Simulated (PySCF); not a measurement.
Compound: C7H15AsO.
Geometry (PBE0-D3(BJ)/def2-SVP, Å), atoms numbered from 1 in this order:
```
atom  x, y, z in Å
C1     1.8279    1.4265   -0.9973
C2     1.6868    0.0505   -0.3628
C3     2.9715   -0.4169    0.2911
O4     0.6946    0.0596    0.6434
C5    -0.6317   -0.0678    0.2060
C6    -1.5542    0.4865    1.2859
C7    -3.0067    0.1827    0.9340
As8   -3.0215   -1.5210   -0.1250
C9    -1.0459   -1.5151   -0.0522
H10    2.1250    2.1628   -0.2344
H11    0.8807    1.7631   -1.4449
H12    2.5893    1.4193   -1.7922
H13    1.4066   -0.6791   -1.1494
H14    3.7980   -0.4465   -0.4341
H15    3.2467    0.2692    1.1070
H16    2.8400   -1.4205    0.7204
H17   -0.7898    0.5127   -0.7268
H18   -1.3744    1.5646    1.4223
H19   -1.2686   -0.0025    2.2325
H20   -3.6359    0.0636    1.8269
H21   -3.4593    0.9732    0.3184
H22   -3.0816   -0.8195   -1.4835
H23   -0.7269   -2.1384    0.7989
H24   -0.6182   -1.9440   -0.9697
```

Method used: TDDFT PBE0/def2-SVPD, vertical, gas phase, core orbitals frozen in the response in PySCF 2.14.0, density-fitted response routines. The PBE0/def2-SVPD calculation is non-relativistic and has no spin–orbit coupling, an omission that weighs most on arsenic.

Frontier orbitals with the atoms that hold most of them (Löwdin shares over 4%, at most four atoms; ? is withheld):

```
orbital  ε (eV)                             atoms
 HOMO-3   -8.79   C7 16%, As8 15%, C9 12%, O4 11%
 HOMO-2   -8.56   O4 25%, As8 12%, C7 12%, C5 11%
 HOMO-1   -7.51                                 ?
   HOMO   -6.78    As8 49%, O4 14%, C9 10%, C7 9%
   LUMO       ?                                 ?
 LUMO+1    0.40  As8 39%, C7 15%, H22 10%, H21 7%
 LUMO+2    0.97   C1 16%, C3 14%, As8 12%, H12 9%
```

Q: Which atoms hold the LUMO, and with what shares?

A: As8 (bonded to 2 C and H) 29%; H22 (bonded to As) 12%; C9 (bonded to As, C and 2 H) 9%; C7 (bonded to As, C and 2 H) 6%. By element: arsenic 29%, carbon 16% or more, hydrogen 12% or more.

Q: Give the leading atoms of the HOMO-1.

A: O4 (bonded to 2 C) 41%; As8 (bonded to 2 C and H) 15%; C9 (bonded to As, C and 2 H) 6%; C2 (bonded to 2 C, O and H) 6%. By element: oxygen 41%, arsenic 15%, carbon 12% or more.

Q: What is the LUMO energy, and the HOMO–LUMO gap?

A: ε(LUMO) = 0.22 eV; the gap is 7.00 eV (0.2573 hartree).

Q: The HOMO–LUMO gap is 7.00 eV. Where does the response calculation put the lowest singlet, and from which orbitals?

A: S1 is at 5.91 eV (f = 0.034), 1.09 eV below the gap, made of HOMO→LUMO (96%). 

Q: Give energy, strength and leading configuration of S1, S2 and S3, and follow the Löwdin shares of the leading atoms from the occupied to the empty orbital.

A: 
- S1 (5.91 eV, f 0.034), HOMO→LUMO (96%): As8 49% → 29%, O4 14% → at most 7%, H22 at most 9% → 12%
- S2 (6.09 eV, f 0.076), HOMO→LUMO+1 (96%): As8 49% → 39%, O4 14% → at most 8%, C7 9% → 15%
- S3 (6.64 eV, f 0.035), HOMO-1→LUMO (83%): O4 41% → at most 7%, As8 15% → 29%, H22 at most 7% → 12%

Löwdin shares depend on the basis, the more so with diffuse functions.

One conformer stands for the species.

Without π bonds the low states are Rydberg-like; a valence basis with one diffuse set may place them up to an eV too high.

The TDDFT PBE0/def2-SVPD run behind this (24 atoms in its input) took 14 min of wall time on one thread of Arm Neoverse N1, with a peak memory of 1.4 GiB. The host was shared with other jobs, which can slow a run.
